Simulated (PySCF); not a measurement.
Compound: C₄H₁₂F₂GaNO.
Geometry (PBE0-D3(BJ)/def2-SVP, Å), atoms numbered from 1 in this order:
```
atom  x, y, z in Å
C1    -0.5628    1.0619   -1.0038
N2    -0.8806   -0.1201   -0.1949
C3    -1.8849   -0.9530   -0.8583
C4    -1.3338    0.2802    1.1418
Ga5    0.8781   -1.2845    0.0353
O6     1.7312   -0.0234    1.1407
C7     2.8112    0.6386    0.8035
F8     2.5548    1.5721   -0.1800
F9     3.7694   -0.1728    0.2689
H10   -1.4483    1.7142   -1.1037
H11    0.2609    1.6148   -0.5352
H12   -0.2342    0.7432   -2.0022
H13   -2.0878   -1.8434   -0.2472
H14   -2.8270   -0.3956   -1.0058
H15   -1.5068   -1.2768   -1.8384
H16   -1.5495   -0.6165    1.7388
H17   -0.5304    0.8405    1.6365
H18   -2.2444    0.9014    1.0746
H19    1.4044   -1.3886   -1.4365
H20    0.3440   -2.4540    0.9378
H21    3.2658    1.1841    1.6512
```

All values: PBE0/pcSseg-1 (PySCF, non-relativistic), on one gas-phase PBE0-D3(BJ)/def2-SVP geometry that isn't relaxed in the solvent. The solvent is an IEF-PCM continuum (van der Waals radii × 1.2). Specific hydrogen bonds and non-electrostatic terms are outside this model. Spin–orbit coupling is left out although an atom past zinc is present.

Gas phase at PBE0/pcSseg-1: HOMO -7.92 eV, LUMO 0.60 eV, dipole 5.62 D.

Q: What does the continuum do to the energy, the frontier levels and the dipole at PBE0/pcSseg-1 in chloroform and water?

A: 
```csv
solvent,ε,E(solvent) − E(gas) (kcal/mol),polarisation term (kcal/mol),distortion of the solute (kcal/mol),HOMO (eV),LUMO (eV),dipole (D)
chloroform,4.711,-6.04,-6.68,0.64,-8.04,0.79,6.50
water,78.36,-8.42,-9.75,1.33,-8.08,0.78,6.89
```

The polarisation term is half the interaction of the solute with the surface charges that it induces; the rest is the cost of distorting the solute's density. The sum is the electrostatic part of solvation alone. From chloroform to water the lowering changes by a factor 1.39, Onsager's factor (ε − 1)/(2ε + 1) by 1.38 and ε itself by 16.6.

Q: Which radius a makes the point-dipole formula ΔE = −[(ε − 1)/(2ε + 1)]·μ²/a³ give the value in water, with the gas-phase dipole?

A: μ = 2.209 au and |ΔE| = 0.01342 Eh give a = 2.98 Å; the farthest nucleus lies 3.85 Å from the centroid of the nuclei, so such a sphere wouldn't even hold the nuclei. The formula assumes a rigid point dipole at the centre of a sphere.

Q: Give the dipole vector in the frame of the coordinates (D, pointing from negative to positive charge), gas and water.

A: Gas (-5.50, 1.11, -0.30), solvent (-6.71, 1.47, -0.41). Its length changes by +23 % and its direction by less than 1°.

Q: Which Hirshfeld charges (PBE0/pcSseg-1) respond most in chloroform (means over atoms taken as equivalent)?

A: 
```json
{"atoms": "H19/H20", "environment": "hydrogen on gallium", "gas (e)": "-0.143", "solvent (e)": "-0.151", "change": "-0.008"}
{"atoms": "H21", "environment": "methine hydrogen", "gas (e)": "+0.041", "solvent (e)": "+0.049", "change": "+0.008"}
{"atoms": "F8/F9", "environment": "fluorine of a CF2 group", "gas (e)": "-0.131", "solvent (e)": "-0.138", "change": "-0.007"}
{"atoms": "O6", "environment": "oxygen bonded to C and Ga", "gas (e)": "-0.285", "solvent (e)": "-0.289", "change": "-0.004"}
{"atoms": "H10 (×9)", "environment": "methyl hydrogen", "gas (e)": "+0.050", "solvent (e)": "+0.053", "change": "+0.003"}
{"atoms": "Ga5", "environment": "gallium bonded to N, O and 2 H", "gas (e)": "+0.352", "solvent (e)": "+0.350", "change": "-0.002"}
{"atoms": "C1/C3/C4", "environment": "N-methyl carbon", "gas (e)": "-0.057", "solvent (e)": "-0.055", "change": "+0.002"}
{"atoms": "C7", "environment": "CHF2 carbon", "gas (e)": "+0.180", "solvent (e)": "+0.178", "change": "-0.002"}
```

Q: Which Mayer bond orders change most in chloroform?

A: 
```
   bond  length (Å)    gas  solvent  change
 N2–Ga5       2.122  0.292    0.326  +0.034
  C7–F9       1.365  0.913    0.899  -0.014
 Ga5–O6       1.881  0.544    0.532  -0.012
  O6–C7       1.311  1.200    1.209  +0.009
Ga5–H19       1.566  0.941    0.932  -0.009
Ga5–H20       1.571  0.944    0.936  -0.008
  N2–C3       1.464  0.912    0.905  -0.007
  N2–C4       1.467  0.908    0.903  -0.005
```

Q: How do the nuclear quadrupole coupling constants eQVzz/h respond in chloroform?

A: 
```tsv
nucleus	Q (barn)	gas (MHz)	solvent (MHz)	η gas	η solvent
14N at N2	0.02044	-3.76	-3.56	0.05	0.03
69Ga at Ga5	0.171	-82.78	-79.63	0.81	0.76
17O at O6	-0.0256	-9.37	-9.34	0.33	0.33
```

The run took 40 s wall on one thread, Arm Neoverse V2 (aarch64), no GPU, on a shared host, and the process peaked at 1.4 GiB of memory. This is the whole shielding run at PBE0/pcSseg-1 in water, SCF included.
